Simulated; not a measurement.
Program: an electronic-structure code. Geometries: PBE0-D4/def2-TZVP. ΔE: electronic, gas phase. CBS: MP2 limit from def2 TZ/QZ plus the TZ coupled-cluster correction, frozen cores. This one scheme is used for every species. Functionals use def2-TZVPP. One conformer a species, not always the lowest.

`N[SiH2]CCl` + HCl → `ClC[SiH2]Cl` + NH₃  (ligand exchange at the Si–N bond)

```tsv
level	ΔE (kcal/mol)	difference from CCSD(T)/CBS
PBE-D4	-12.4	-0.6
BLYP-D4	-11.5	0.3
r2SCAN0-D4	-12.1	-0.3
PBE	-12.6	-0.8
PBE0	-12.4	-0.6
r2SCANh	-12.2	-0.4
r2SCAN0	-12.2	-0.4
CAM-B3LYP	-10.7	1.1
RPA@PBE/def2-TZVPP	-10.7	1.1
MP2/def2-QZVPP	-12.2	-0.4
CCSD(T)/CBS	-11.8	0
```

Largest T1 diagnostic among the species: 0.010.

Leaving LDA and LC-ωPBE aside and taking each functional with its dispersion term where it has one, the values, not all of them listed here, spread over 1.8 kcal/mol, from PBE-D4 to CAM-B3LYP-D4. LDA lies +2.1 kcal/mol from PBE without D4. At CCSD(T), def2-SVP lies +0.8 kcal/mol from the extrapolated value and def2-TZVPP +0.7 kcal/mol.

CCSD(T)/CBS has its own doubt, a few kJ/mol and more with outer-core shells, so smaller differences from it don't rank the levels.

Wall-clock times of runs on species here (2 to 10 atoms): BLYP-D4/def2-TZVPP single point (4 runs), 0.2 to 4.1 s each; PBE0-D4/def2-TZVP vibrational analysis (4 runs), 1.5 s to 4 min each. They ran on 2 threads of various AMD EPYC and Intel Xeon processors (where recorded). Some hosts were shared, and the program was a development build.
